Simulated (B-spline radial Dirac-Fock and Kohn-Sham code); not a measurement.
Sg³⁴⁺: eigenvalues, ΔSCF and the reference

System: the Sg³⁴⁺ ion in the configuration 1s2 2s2 2p6 3s2 3p6 3d10 4s2 4p6 4d10 4f14 5s2 5p6 5d4 (predicted ground configuration).

The density-functional columns are spherical, spin-unpolarised Dirac-Kohn-Sham results without Breit or QED terms: −ε is minus the orbital energy of the initial state and ΔSCF the difference of two total energies. The reference in the last column comes from ΔSCF Dirac-Fock with Breit, self-energy and vacuum polarisation, finite nucleus, configuration average. All numbers are from a radial B-spline solver, in eV; a selection of levels is shown. The Kohn-Sham columns are given as differences from the reference. For the 1s level of heavy atoms much of the gap between ΔSCF and the reference is the Breit and QED part, -1229.6 eV here; for other levels the error of the functional can be larger.

```csv
level,LDA −ε − DF,LDA ΔSCF − DF,Dirac-Fock
K,+237.7,+1250.3,165835.1
L1,-194.2,+19.5,33917.7
L2,-83.3,+199.4,32885.7
L3,-176.5,+22.9,25016.2
M1,-150.4,-74.7,9815.0
M2,-116.3,-34.3,9340.0
M3,-124.4,-56.2,7443.0
M4,-96.9,-16.9,6722.4
M5,-102.2,-26.2,6379.7
N1,-95.5,-55.8,3496.0
N2,-81.3,-41.1,3270.9
N3,-80.1,-44.2,2730.4
N4,-62.3,-25.6,2381.6
N5,-62.1,-26.5,2288.5
N6,-39.7,-1.6,1832.7
N7,-40.5,-2.9,1806.3
O1,-33.3,-10.0,1571.0
O2,-22.1,+1.0,1465.1
O3,-23.4,-2.8,1294.3
"O4,5",-17.0,+2.8,1125.1
```

Values without a named source are computed, but for edge energies of neutral atoms, which are taken from tables.
